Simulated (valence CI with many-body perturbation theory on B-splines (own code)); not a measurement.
# E1 line list for Cm⁸²⁺

Level of theory: relativistic CI+MBPT: four valence electrons over a frozen Dirac-Fock core [Ne], radial functions for each j: 11 s, 11 p, 10 d, 8 f, 5 g, 2 h, with the one-electron correlation potential Σ1, the two-electron term Σ2, the three-electron term Σ3, Breit, model QED; selected CI, second order for the rest, scaled by the run's own slope (own B-spline code, finite nucleus).

The last digits are not significant, and no measured levels were compared; by estimate large intervals hold to a few tenths of a per cent, small ones and those within an open d or f shell to about a per cent. Among the levels kept, up to 600 cm⁻¹ of a level comes from second order outside the variational space, and about a tenth of that is noise between levels of different J, which matters for small intervals.

Lines 1 to 50 of 542 in falling wavelength, among levels below 4970.0 eV, chosen from the strongest by gf and those to the six lowest levels. Wavelengths and rates use the calculated energies. Electric multipoles are in the length gauge, E1 and E2 with the static RPA response of the core. Weak lines are less certain than strong ones. Lines between different terms over intervals too small for the method are left out, as are lines whose strength nearly cancels. Where a level lies close to another of its J and parity, the split of strength between their lines is uncertain.

Levels are named by their leading jj configuration (3d3/2^4 stands for four electrons in 3d with j = 3/2), which in mixed levels can hold well under half, so a name can repeat and another be missing. Letters in brackets count levels of one name in rising energy.

| λ vac (nm) | Upper | Lower | A (s⁻¹) | log gf | Branch % |
| --- | --- | --- | --- | --- | --- |
| 5.821 | (3s 3p1/2 3d3/2 3d5/2) J=5 | (3s^2 3d3/2 3d5/2) J=4 | 2.36e+10 | -0.88 | 2.1 |
| 5.614 | (3s 3p1/2 3p3/2 3d3/2) J=4 | (3s^2 3p3/2 3d3/2) J=3 | 2.13e+10 | -1.04 | 18.3 |
| 5.135 | (3p1/2^2 3d3/2 3d5/2) J=4 | (3s 3p1/2 3d3/2 3d5/2) J=3 [d] | 2.66e+10 | -1.02 | 2.0 |
| 4.984 | (3s 3p1/2 3d5/2^2) J=5 | (3s^2 3d5/2^2) J=4 | 5.58e+10 | -0.64 | 2.8 |
| 4.970 | (3s 3p1/2 3p3/2 3d5/2) J=5 | (3s^2 3p3/2 3d5/2) J=4 | 4.29e+10 | -0.76 | 98.1 |
| 4.929 | (3s 3p1/2 3p3/2^2) J=3 | (3s^2 3p3/2^2) J=2 | 3.34e+10 | -1.07 | 0.9 |
| 4.916 | (3s 3p1/2^2 3p3/2) J=2 | (3s^2 3p1/2 3p3/2) J=2 | 2.67e+10 | -1.32 | 43.1 |
| 4.888 | (3s 3p1/2 3d5/2^2) J=3 [a] | (3s^2 3d5/2^2) J=2 | 5.09e+10 | -0.89 | 2.2 |
| 4.854 | (3s 3p1/2 3p3/2 3d5/2) J=4 [c] | (3s^2 3p3/2 3d5/2) J=3 | 3.05e+10 | -1.01 | 0.3 |
| 4.798 | (3s 3p1/2 3d3/2 3d5/2) J=4 [c] | (3s^2 3d3/2 3d5/2) J=4 | 2.69e+10 | -1.08 | 0.1 |
| 4.784 | (3s 3p1/2 3p3/2 3d5/2) J=3 [b] | (3s^2 3p3/2 3d5/2) J=2 | 4.14e+10 | -1.00 | 1.1 |
| 4.747 | (3s 3p1/2^2 3d5/2) J=3 | (3s^2 3p1/2 3d5/2) J=3 | 3.68e+10 | -1.06 | 3.4 |
| 4.731 | (3s 3p1/2 3p3/2 3d3/2) J=3 [c] | (3s^2 3p3/2 3d3/2) J=3 | 4.62e+10 | -0.96 | 0.2 |
| 4.695 | (3s 3p1/2^2 3p3/2) J=2 | (3s^2 3p1/2 3p3/2) J=1 | 3.52e+10 | -1.24 | 56.8 |
| 4.687 | (3s 3p1/2^2 3d5/2) J=3 | (3s^2 3p1/2 3d5/2) J=2 | 5.80e+10 | -0.87 | 5.4 |
| 4.643 | (3s 3p1/2 3d5/2^2) J=2 [b] | (3s^2 3d5/2^2) J=2 | 5.55e+10 | -1.05 | 1.8 |
| 4.598 | (3p1/2 3p3/2^2 3d3/2) J=3 [a] | (3s 3p3/2^2 3d3/2) J=2 [b] | 3.33e+10 | -1.13 | 0.1 |
| 4.584 | (3p1/2^2 3p3/2 3d5/2) J=3 | (3s 3p1/2 3p3/2 3d5/2) J=2 [c] | 5.05e+10 | -0.95 | 1.0 |
| 4.578 | (3s 3p1/2^2 3d3/2) J=1 | (3s^2 3p1/2 3d3/2) J=2 | 7.28e+10 | -1.16 | 62.4 |
| 4.568 | (3s 3p1/2 3d5/2^2) J=4 [b] | (3s^2 3d5/2^2) J=4 | 4.56e+10 | -0.89 | 1.9 |
| 4.540 | (3s 3p1/2 3d3/2 3d5/2) J=4 [a] | (3s 3p1/2 3p3/2 3d5/2) J=3 [c] | 2.71e+10 | -1.12 | 1.4 |
| 4.536 | (3p1/2 3p3/2^2 3d3/2) J=4 | (3s 3p3/2^2 3d3/2) J=4 | 3.59e+10 | -1.00 | 0.1 |
| 4.521 | (3s 3p1/2 3d3/2 3d5/2) J=3 [d] | (3s^2 3d3/2 3d5/2) J=4 | 4.40e+10 | -1.02 | 0.1 |
| 4.514 | (3s 3p1/2 3d5/2^2) J=3 [b] | (3s^2 3d5/2^2) J=4 | 5.87e+10 | -0.90 | 1.6 |
| 4.502 | (3p1/2^2 3d5/2^2) J=4 | (3s 3p1/2 3d5/2^2) J=3 [b] | 8.65e+10 | -0.63 | 4.1 |
| 4.471 | (3s 3p1/2 3p3/2 3d5/2) J=3 [d] | (3s^2 3p3/2 3d5/2) J=3 | 4.52e+10 | -1.02 | 0.2 |
| 4.451 | (3p1/2 3p3/2^2 3d3/2) J=3 [a] | (3s 3p3/2^2 3d3/2) J=3 [a] | 4.19e+10 | -1.06 | 0.1 |
| 4.449 | (3p1/2^2 3d5/2^2) J=4 | (3s 3p1/2 3d5/2^2) J=4 [b] | 7.23e+10 | -0.71 | 3.5 |
| 4.420 | (3s 3p1/2 3p3/2^2) J=2 [b] | (3s^2 3p3/2^2) J=2 | 5.32e+10 | -1.11 | 0.5 |
| 4.406 | (3s 3p1/2^2 3d3/2) J=1 | (3s 3p1/2^2 3p3/2) J=1 | 2.99e+10 | -1.58 | 25.6 |
| 4.405 | (3s 3p1/2^2 3d5/2) J=2 | (3s^2 3p1/2 3d5/2) J=3 | 8.26e+10 | -0.92 | 7.3 |
| 4.399 | (3s 3p1/2^2 3d3/2) J=2 | (3s^2 3p1/2 3d3/2) J=2 | 6.10e+10 | -1.05 | 52.9 |
| 4.399 | (3p1/2^2 3d5/2^2) J=2 | (3s 3p1/2 3d5/2^2) J=1 [a] | 6.12e+10 | -1.05 | 2.6 |
| 4.381 | (3p1/2^2 3d3/2 3d5/2) J=3 | (3s 3p1/2 3d3/2 3d5/2) J=3 [b] | 8.05e+10 | -0.79 | 6.6 |
| 4.376 | (3p1/2^2 3d5/2^2) J=2 | (3s 3p1/2 3d5/2^2) J=2 [b] | 9.82e+10 | -0.85 | 4.1 |
| 4.367 | (3s 3p1/2^2 3p3/2) J=1 | (3s^2 3p1/2 3p3/2) J=2 | 8.08e+10 | -1.16 | 1.6 |
| 4.361 | (3s 3p3/2^2 3d3/2) J=1 [a] | (3s 3p3/2^3) J=2 | 9.07e+10 | -1.11 | 0.3 |
| 4.356 | (3p1/2^2 3p3/2 3d3/2) J=3 | (3s 3p1/2 3p3/2 3d3/2) J=3 [c] | 3.97e+10 | -1.10 | 0.2 |
| 4.326 | (3s 3p1/2 3d3/2^2) J=2 [b] | (3s 3p1/2 3p3/2 3d3/2) J=2 [b] | 5.55e+10 | -1.11 | 0.5 |
| 4.318 | (3p1/2^2 3p3/2 3d5/2) J=1 | (3s 3p1/2 3p3/2 3d5/2) J=1 [c] | 9.14e+10 | -1.12 | 1.8 |
| 4.297 | (3p1/2^2 3d3/2 3d5/2) J=2 | (3s 3p1/2 3d3/2 3d5/2) J=2 [b] | 6.19e+10 | -1.07 | 4.8 |
| 4.288 | (3p1/2^2 3p3/2 3d5/2) J=2 | (3s 3p1/2 3p3/2 3d5/2) J=2 [b] | 5.38e+10 | -1.13 | 0.7 |
| 4.273 | (3p1/2^2 3d5/2^2) J=0 | (3s 3p1/2 3d5/2^2) J=1 [b] | 3.28e+11 | -1.05 | 11.7 |
| 4.257 | (3p1/2^2 3p3/2 3d5/2) J=3 | (3s 3p1/2 3p3/2 3d5/2) J=4 [c] | 5.69e+10 | -0.97 | 1.1 |
| 4.241 | (3s 3p1/2^2 3d3/2) J=2 | (3s 3p1/2^2 3p3/2) J=1 | 2.12e+10 | -1.54 | 18.4 |
| 4.220 | (3s 3p1/2 3p3/2 3d5/2) J=3 [c] | (3s^2 3p3/2 3d5/2) J=4 | 6.48e+10 | -0.92 | 0.4 |
| 4.211 | (3s^2 3p1/2 3d3/2) J=2 | (3s^2 3p1/2 3p3/2) J=2 | 2.27e+10 | -1.52 | 99.5 |
| 4.192 | (3s 3p1/2^2 3p3/2) J=1 | (3s^2 3p1/2 3p3/2) J=1 | 3.29e+10 | -1.59 | 0.7 |
| 4.178 | (3p1/2^2 3d5/2^2) J=2 | (3s 3p1/2 3d5/2^2) J=3 [a] | 1.42e+11 | -0.73 | 6.0 |
| 4.171 | (3s 3p1/2 3p3/2 3d5/2) J=4 [c] | (3s^2 3p3/2 3d5/2) J=4 | 3.62e+10 | -1.07 | 0.4 |

**Question.** How does gf follow from A for the line at 4.916 nm?

**Answer.** gf = 1.4992 × (2J+1)_upper × A / σ², with σ = 2034217 cm⁻¹ and 2J+1 = 5: gf = 0.0484.

Cost: the run behind this needed 87 s of wall time on one thread of Intel Xeon Platinum 8559C (Emerald Rapids). The host was shared, so the time is rough.
